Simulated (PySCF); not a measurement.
Unrelated species, one level of theory. Computed with TDDFT CAM-B3LYP/def2-SVPD, vertical, gas phase, core orbitals frozen in the response (PySCF 2.14.0, density-fitted response routines). Geometries: PBE0-D3(BJ)/def2-SVP; one conformer of each isolated species. Triplets are in the Tamm–Dancoff approximation. Relativistic effects are left out although some hold elements past zinc. Ions are computed without counter-ions or solvent.

Task: Rank by computed HOMO–LUMO gap, lowest first.
A. `C=C[C@@]12C=C(Cl)[C@@H]1C(C[SiH3])=C2`
B. `[NH3+]c1ccc(O[SiH3])cc1`
C. `C#C[C@@H]1BCC[C@@H]1OC`
D. `N#[C][Ga-]([C]#N)([C]#N)[C]#N`
E. `C#C[C@@H]1BCC[C@H]1OC`
F. `[OH2]->[Ti](<-[OH2])([Cl])([Cl])([Cl])[Cl]`

Result: F (7.36 eV), B (8.01 eV), A (8.44 eV), E (8.66 eV), C (8.79 eV), D (11.55 eV).

```json
{"SMILES": "[OH2]->[Ti](<-[OH2])([Cl])([Cl])([Cl])[Cl]", "gap (eV)": "7.36", "LUMO (eV)": "-2.59", "S1 (eV)": "3.71", "f (S1)": "0.002", "α (au)": "114.9", "first f ≥ 0.01 (nm)": "310", "S1 mainly": "H-1/H→L (87%)"}
{"SMILES": "[NH3+]c1ccc(O[SiH3])cc1", "gap (eV)": "8.01", "LUMO (eV)": "-3.85", "S1 (eV)": "5.09", "f (S1)": "0.020", "α (au)": "104.1", "first f ≥ 0.01 (nm)": "243", "S1 mainly": "H→L+1 (72%)"}
{"SMILES": "C=C[C@@]12C=C(Cl)[C@@H]1C(C[SiH3])=C2", "gap (eV)": "8.44", "LUMO (eV)": "0.36", "S1 (eV)": "5.26", "f (S1)": "0.016", "α (au)": "142.0", "first f ≥ 0.01 (nm)": "235", "S1 mainly": "H→L (96%)"}
{"SMILES": "C#C[C@@H]1BCC[C@H]1OC", "gap (eV)": "8.66", "LUMO (eV)": "0.08", "S1 (eV)": "5.29", "f (S1)": "0.001", "α (au)": "97.0", "first f ≥ 0.01 (nm)": "173", "S1 mainly": "H→L (88%)"}
{"SMILES": "C#C[C@@H]1BCC[C@@H]1OC", "gap (eV)": "8.79", "LUMO (eV)": "0.12", "S1 (eV)": "5.36", "f (S1)": "0.036", "α (au)": "96.4", "first f ≥ 0.01 (nm)": "231", "S1 mainly": "H→L (69%)"}
{"SMILES": "N#[C][Ga-]([C]#N)([C]#N)[C]#N", "gap (eV)": "11.55", "LUMO (eV)": "3.77", "S1 (eV)": "7.21", "f (S1)": "0.000", "α (au)": "86.0", "first f ≥ 0.01 (nm)": "–", "S1 mainly": "H-5→L/L+1/L+2 (≥21%)"}
```

H and L stand for HOMO and LUMO; a dash means that no computed state gives the value. A slash joins orbitals within 0.01 eV of each other, whose weights are summed (≥ marks a lower bound).

Timing: 6 timed runs behind this (TDDFT CAM-B3LYP/def2-SVPD; inputs of 9 to 22 atoms) needed 52 s to 16 min of wall time each (median 2.3 min), on 1 to 2 threads of various Arm Neoverse and Intel Xeon processors. The hosts were shared with other jobs.
